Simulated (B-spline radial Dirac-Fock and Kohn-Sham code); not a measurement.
# L2 emission of Th⁴⁺

System: Th⁴⁺ in the configuration [Xe] 4f14 5d10 6s2 6p6, inside a Watson sphere of charge -4 and radius 2.2 Å (a model of the Madelung potential; inside it an electron's potential energy is raised by 26.2 eV).

Calculated with a radial B-spline solver, using independent-particle rates on relativistic LDA orbitals of the hole state (multipoles up to L = 3, Coulomb Auger matrix elements, transition energies from Dirac-Fock).

| line | multipole | energy (eV) | width (meV) | share (%) |
| --- | --- | --- | --- | --- |
| L2-M1 | E1 | 14501.3 | 79.0 | 2.08 |
| L2-M3 | E2 | 15639.1 | 3.90 | 0.103 |
| L2-M4 | E1 | 16199.7 | 2910 | 76.8 |
| L2-N1 | E1 | 18356.6 | 21.4 | 0.564 |
| L2-N3 | E2 | 18719.2 | 1.16 | 0.0305 |
| L2-N4 | E1 | 18974.0 | 642 | 16.9 |
| L2-N6 | E2 | 19348.1 | 3.79 | 0.0999 |
| L2-O1 | E1 | 19394.9 | 5.43 | 0.143 |
| L2-O4 | E1 | 19599.1 | 122 | 3.22 |
| L2-P1 | E1 | 19649.7 | 1.20 | 0.0316 |

The listed lines hold 100.0 % of the radiative rate. The radiative width is 3.79 eV in the length form and 3.88 eV in the velocity form; the two differ because the transition energies are not eigenvalue differences of the potential that gave the orbitals.
